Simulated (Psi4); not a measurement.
Here is a job for Psi4.
```
memory 2 GB

molecule mol {
-1 1
  P    -0.001499    0.074311    0.082110
  H     0.970783   -0.554794   -0.600600
  H    -1.421697   -0.876956   -0.987623
}

set basis def2-sv(p)
set reference rhf
set stability_analysis check
set scf_type pk

energy('scf')
print_variables()
```

Task: What does this run give for the total energy, number of basis functions, nuclear repulsion energy?

Result: 
| Property | Value |
|---|---|
| total energy | -341.6820 Eh |
| number of basis functions | 22 |
| nuclear repulsion energy | 10.0574 Eh |

One P–H bond of this PH2 anion is stretched to 1.5 times its starting length, so this is not the equilibrium structure. The highest occupied orbital lies at -0.035 Eh, below zero, so by orbital energy the extra electron is bound at this level.
